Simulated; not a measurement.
`F/C=C/C(F)=C\F` + H–F → `FC=C(F)F` + `C=CF`  (substitution at a C–C bond)

Calculated with an electronic-structure code (gas phase, PBE0-D4/def2-TZVP geometries, no zero-point term in ΔE). CCSD(T)/CBS adds triple-zeta CCSD(T) − MP2 to the extrapolated MP2 energy (def2 sets, frozen cores). This one scheme is used for every species. Functionals use def2-TZVPP. Each species was taken in one conformer, which may not be the lowest.

| level | ΔE (kJ/mol) |
| --- | --- |
| r2SCAN-D4 | 66.5 |
| CCSD(T)/def2-SVP | 60.4 |

**Question.** What does CCSD(T)/CBS give? (An estimate is asked.)

**Answer.** Computed: +75.6 kJ/mol. The listed levels differ from it by -9.1, -15.2 kJ/mol.

**Question.** What do rigid-rotor, harmonic-oscillator terms from PBE0-D4/def2-TZVP frequencies (298.15 K, 1 bar) make of the CCSD(T)/CBS value? (Best estimate.)

**Answer.** The program gave: ΔZPE = +3.5 kJ/mol, ΔH = +75.8 kJ/mol, ΔS = 28 J/(mol·K), ΔG = +67.5 kJ/mol.

Largest T1 diagnostic among the species: 0.013.

In def2-TZVPP, CCSD(T) changes the Hartree–Fock value by +22.1 kJ/mol (the triples alone add +3.7 kJ/mol) and MP2 changes it by +33.0 kJ/mol. Leaving LDA and LC-ωPBE aside and taking each functional with its dispersion term where it has one, the values, not all of them listed here, spread over 13.1 kJ/mol, from ωB97X-V to PBE-QIDH. LDA lies +6.0 kJ/mol from PBE without D4.

CCSD(T)/CBS has its own doubt, a few kJ/mol and more with outer-core shells, so smaller differences from it don't rank the levels.

Wall-clock times of runs on species here (2 to 10 atoms): PBE0-D4/def2-TZVPP single point (4 runs), 0.15 to 2.9 s each; r2SCAN-D4/def2-TZVPP single point (4 runs), 0.5 to 5.5 s each; PBE0-D4/def2-TZVP relaxation (4 runs), 0.76 to 26 s each; PBE0-D4/def2-TZVP vibrational analysis (4 runs), 1.2 s to 2.9 min each. They ran on 2 to 4 threads of Arm Neoverse V1 (where recorded). Some hosts were shared, and the program was a development build.
